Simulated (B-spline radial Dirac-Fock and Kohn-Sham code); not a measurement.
**X-ray scattering factor of Ac⁵⁸⁺**

System: Ac⁵⁸⁺, [Ar] 3d10 4s2 4p1.

Input file task.json (cfg lists n, l and occupation; rrms is the nuclear radius in fm):

```json
{"items": [{
  "Z": 89,
  "q": 58,
  "cfg": [[1, 0, 2], [2, 0, 2], [2, 1, 6], [3, 0, 2], [3, 1, 6], [3, 2, 10], [4, 0, 2], [4, 1, 1]],
  "A": 227,
  "rrms": 5.6697,
  "do": ["scatter"],
  "s": [0.0, 0.08, 0.1, 0.13, 0.16, 0.19, 0.24, 0.29, 0.37, 0.45, 0.56, 0.69, 0.86, 1.07, 1.32, 1.64, 2.03, 2.51, 3.12, 3.86, 4.78, 5.93, 7.34],
  "pz": [0, 0.1, 0.2, 0.3, 0.4, 0.5, 0.6, 0.8, 1.0, 1.2, 1.4, 1.6, 1.8, 2.0, 2.5, 3.0, 4.0, 5.0, 7.0, 10.0, 15.0, 20.0, 30.0, 40.0, 60.0, 100.0],
  "hv_scatter": [1000, 2000, 5000, 8047.8, 20000, 50000, 100000, 500000]
}]}
```

Launch: `python xray_run.py task.json out`

The computed values come from a B-spline atomic structure program: configuration-average Dirac-Fock orbitals. f₀ is the Fourier transform of the spherical electron density, S the Waller-Hartree incoherent function, and s = sin θ/λ. The electron scattering factor follows from the Mott-Bethe formula f_e = 0.023934 Å⁻¹·(Z − f₀)/s².

| s (Å⁻¹) | f₀ | S | f_e (Å) |
| --- | --- | --- | --- |
| 0 | 31.000 | 0.000 | – |
| 0.08 | 30.963 | 0.041 | 217.041 |
| 0.1 | 30.942 | 0.064 | 138.956 |
| 0.13 | 30.902 | 0.108 | 82.279 |
| 0.16 | 30.852 | 0.163 | 54.364 |
| 0.19 | 30.791 | 0.230 | 38.592 |
| 0.24 | 30.668 | 0.363 | 24.238 |
| 0.29 | 30.517 | 0.525 | 16.644 |
| 0.37 | 30.222 | 0.838 | 10.276 |
| 0.45 | 29.862 | 1.211 | 6.990 |
| 0.56 | 29.271 | 1.802 | 4.559 |
| 0.69 | 28.447 | 2.590 | 3.044 |
| 0.86 | 27.203 | 3.702 | 2.000 |
| 1.07 | 25.486 | 5.111 | 1.328 |
| 1.32 | 23.320 | 6.742 | 0.902 |
| 1.64 | 20.561 | 8.698 | 0.609 |
| 2.03 | 17.463 | 10.897 | 0.415 |
| 2.51 | 14.212 | 13.332 | 0.284 |
| 3.12 | 10.966 | 15.970 | 0.192 |
| 3.86 | 8.201 | 18.610 | 0.130 |
| 4.78 | 6.199 | 21.238 | 0.087 |
| 5.93 | 4.992 | 23.655 | 0.057 |
| 7.34 | 4.109 | 25.673 | 0.038 |

f₀ starts at the number of electrons, 31, and has fallen to half at s ≈ 2.32 Å⁻¹. The sum of ⟨r²⟩ over the electrons is 0.7903 bohr². For an ion f_e diverges as s goes to zero, because of the net charge.
